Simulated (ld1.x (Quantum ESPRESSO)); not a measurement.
Building the PAW potential for Np (PBE, scalar-relativistic).

* Element: neptunium (Np)
* Generator: ld1.x (Quantum ESPRESSO) 7.5
* Type: PAW
* Functional: PBE
* Relativity: scalar-relativistic
* Frozen core: [Xe] 4f14 5d10
* Valence charge: 15
* Reference configuration: 5f3 6s2 6p6 6d2 7s2 7p0
* Partial waves: 6s (bound): rcut 1.80, rcutus 2.40 bohr; 7s (bound): rcut 1.80, rcutus 2.40 bohr; 6p (bound): rcut 2.25, rcutus 3.00 bohr; 7p (bound, empty): rcut 2.25, rcutus 3.00 bohr; 6d (bound): rcut 4.05, rcutus 4.35 bohr; 6d channel at 0.2 Ry: rcut 4.05, rcutus 4.35 bohr; 5f (bound): rcut 1.55, rcutus 1.65 bohr; 5f channel at 0.35 Ry: rcut 1.55, rcutus 1.65 bohr
* Local potential: all-electron potential smoothed inside 3.20 bohr (lloc = -2)
* Core correction: Bessel-smoothed model core inside 1.50 bohr
* Augmentation charge: BESSEL, radius 1.65 bohr

Calculated quality:

* Cutoffs needed: 50 Ry and 80 Ry (the cutoffs (Ry, on a coarse ladder) from which the occupation-weighted sum of valence levels, in a spherical-Bessel basis at the reference potential, stays within 10 and 1 mRy of its value at 400 Ry)
* Ghost test: no extra level below or beside the all-electron valence levels (s, p, d, f tested) (spherical-Bessel basis up to 400 Ry, 20 bohr box)
* Configuration tests: test run stopped at test 1 of 7 (negative rho)
* Lowest eigenvalue of the overlap operator: 0.07 (p channel)

Generation and tests took about 1.8 s on one core of a shared server CPU.
